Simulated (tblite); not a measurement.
C5H8F2SSi.
Numbering: `[F:1]/[CH:2]=[C:3](\[F:4])[C@@H:5]1[SiH2:6][CH2:7][C@@H:8]1[SH:9]` (hydrogens: H10 on C2; H11 on C5; H12, H13 on Si6; H14, H15 on C7; H16 on C8; H17 on S9)

Computed with GFN2-xTB (tblite), gas phase: L-BFGS steps from a force-field or distance-geometry start until the largest atomic force falls under 0.01 eV/Å.

Step 4: E = -793.3283 eV
```
atom  x, y, z in Å  |  force x, y, z in eV/Å
F1      3.3126   -0.5138   -0.9301    0.175   0.043  -0.241
C2      2.1524   -0.4426   -0.2721    0.448  -0.482  -0.047
C3      1.3902    0.6222   -0.2100   -0.457   0.536   0.397
F4      1.7397    1.7464   -0.8617   -0.011   0.249   0.045
C5      0.1360    0.6919    0.5875   -0.365  -0.275   0.158
Si6    -0.4304   -0.9558    1.4746    0.240   0.190  -0.262
C7     -1.2981   -0.9879   -0.2144   -0.047  -0.064  -0.063
C8     -1.1321    0.5355   -0.2941   -0.029  -0.014  -0.233
S9     -1.0694    1.1443   -2.0596   -0.173  -0.932   0.244
H10     1.9074   -1.3544    0.2294    0.066  -0.263   0.056
H11     0.1041    1.5956    1.2070    0.187   0.028  -0.335
H12    -1.4064   -0.6382    2.5109    0.107  -0.032   0.155
H13     0.5317   -2.0144    1.7534   -0.103   0.050   0.219
H14    -2.3247   -1.3513   -0.2511    0.104   0.122  -0.260
H15    -0.7038   -1.4842   -0.9835   -0.186   0.044   0.027
H16    -1.9794    0.9776    0.2287   -0.028   0.364  -0.290
H17    -0.9367    2.4410   -1.9249    0.073   0.435   0.430
```

Step 5: E = -793.3833 eV
```
atom  x, y, z in Å  |  force x, y, z in eV/Å
F1      3.3152   -0.5189   -0.9349    0.057   0.145  -0.204
C2      2.1553   -0.4429   -0.2717    0.175  -0.141  -0.007
C3      1.3850    0.6279   -0.1971    0.036   0.113   0.194
F4      1.7342    1.7569   -0.8553   -0.082   0.035   0.187
C5      0.1291    0.6940    0.5999   -0.103  -0.045  -0.083
Si6    -0.4226   -0.9571    1.4713    0.053   0.085  -0.031
C7     -1.3076   -0.9871   -0.2102   -0.046  -0.029  -0.085
C8     -1.1253    0.5364   -0.3027   -0.304  -0.092  -0.066
S9     -1.0812    1.1237   -2.0690   -0.015  -0.297   0.369
H10     1.9238   -1.3657    0.2231    0.009  -0.125   0.045
H11     0.1181    1.6187    1.2003    0.044  -0.198  -0.353
H12    -1.4009   -0.6388    2.5181    0.204  -0.066   0.042
H13     0.5362   -2.0237    1.7703   -0.179   0.168   0.145
H14    -2.3315   -1.3619   -0.2770    0.140   0.249  -0.086
H15    -0.7236   -1.4779   -0.9827    0.022  -0.068  -0.082
H16    -1.9753    0.9906    0.2062   -0.032   0.339  -0.244
H17    -0.9359    2.4379   -1.8986    0.022  -0.072   0.258
```

Step 6: E = -793.4063 eV
```
atom  x, y, z in Å  |  force x, y, z in eV/Å
F1      3.3177   -0.5180   -0.9407   -0.057   0.168  -0.128
C2      2.1578   -0.4434   -0.2714    0.113  -0.080   0.005
C3      1.3851    0.6294   -0.1889    0.158  -0.015   0.058
F4      1.7311    1.7618   -0.8501   -0.102  -0.069   0.255
C5      0.1243    0.6928    0.6023    0.035   0.014  -0.200
Si6    -0.4189   -0.9554    1.4689   -0.058   0.024   0.050
C7     -1.3110   -0.9873   -0.2103    0.014  -0.009  -0.059
C8     -1.1284    0.5349   -0.3068   -0.251  -0.089   0.042
S9     -1.0853    1.1111   -2.0650    0.051   0.024   0.275
H10     1.9291   -1.3721    0.2221    0.030  -0.004  -0.011
H11     0.1234    1.6228    1.1918   -0.028  -0.186  -0.285
H12    -1.3954   -0.6402    2.5213    0.217  -0.067   0.011
H13     0.5344   -2.0236    1.7784   -0.165   0.171   0.121
H14    -2.3314   -1.3607   -0.2869    0.039   0.215  -0.032
H15    -0.7296   -1.4771   -0.9839    0.078  -0.083  -0.105
H16    -1.9748    1.0012    0.1945   -0.068   0.295  -0.184
H17    -0.9352    2.4358   -1.8852   -0.007  -0.308   0.187
```

Step 7: E = -793.4341 eV
```
atom  x, y, z in Å  |  force x, y, z in eV/Å
F1      3.3197   -0.5130   -0.9507   -0.134   0.169  -0.046
C2      2.1630   -0.4455   -0.2710    0.014   0.021   0.014
C3      1.3884    0.6298   -0.1772    0.202  -0.185  -0.109
F4      1.7254    1.7670   -0.8382   -0.069  -0.131   0.280
C5      0.1188    0.6904    0.6004    0.155   0.009  -0.254
Si6    -0.4156   -0.9523    1.4664   -0.164  -0.029   0.083
C7     -1.3143   -0.9876   -0.2114    0.054  -0.019  -0.024
C8     -1.1362    0.5312   -0.3110   -0.082  -0.019   0.166
S9     -1.0894    1.0956   -2.0545    0.113   0.286   0.019
H10     1.9367   -1.3801    0.2205    0.062   0.108  -0.069
H11     0.1293    1.6247    1.1751   -0.111  -0.101  -0.157
H12    -1.3839   -0.6434    2.5260    0.178  -0.046   0.019
H13     0.5286   -2.0199    1.7916   -0.109   0.135   0.095
H14    -2.3311   -1.3549   -0.3003   -0.100   0.131   0.029
H15    -0.7356   -1.4776   -0.9876    0.115  -0.062  -0.095
H16    -1.9763    1.0213    0.1761   -0.097   0.184  -0.074
H17    -0.9345    2.4264   -1.8641   -0.027  -0.449   0.123
```

**Question.** Estimate the geometry and energy of step 8. (The exact step hangs on the optimiser's Hessian estimate; all steps are aligned on step 7, rigid shifts and turns removed.)

**Answer.** E = -793.4534 eV, largest force 0.382 eV/Å
```
atom  x, y, z in Å  |  force x, y, z in eV/Å
F1      3.3193   -0.5063   -0.9595   -0.109   0.149  -0.019
C2      2.1679   -0.4474   -0.2705   -0.025   0.058  -0.001
C3      1.3930    0.6274   -0.1696    0.107  -0.231  -0.185
F4      1.7200    1.7693   -0.8243    0.008  -0.104   0.229
C5      0.1169    0.6881    0.5949    0.150  -0.042  -0.169
Si6    -0.4155   -0.9503    1.4654   -0.180  -0.038   0.039
C7     -1.3161   -0.9885   -0.2128    0.032  -0.028  -0.009
C8     -1.1428    0.5283   -0.3115    0.052   0.042   0.168
S9     -1.0908    1.0873   -2.0467    0.132   0.289  -0.184
H10     1.9439   -1.3847    0.2181    0.071   0.122  -0.079
H11     0.1321    1.6249    1.1595   -0.146  -0.031  -0.063
H12    -1.3720   -0.6466    2.5304    0.100  -0.013   0.066
H13     0.5223   -2.0148    1.8037   -0.049   0.086   0.077
H14    -2.3329   -1.3482   -0.3105   -0.158   0.065   0.068
H15    -0.7387   -1.4789   -0.9919    0.110  -0.021  -0.053
H16    -1.9793    1.0402    0.1605   -0.077   0.065   0.017
H17    -0.9343    2.4122   -1.8450   -0.020  -0.369   0.098
```

The energy changes by -0.0192 eV. The first-order estimate −F·Δx gives -0.0268 eV and the mean of the old and new forces, exact on a quadratic surface, -0.0192 eV. The step makes an angle of 59° with the force vector and moves no atom by more than 0.025 Å.

The cost below is that of the whole relaxation. On Arm Neoverse N1, one thread, on a shared host, this took 1.9 s.
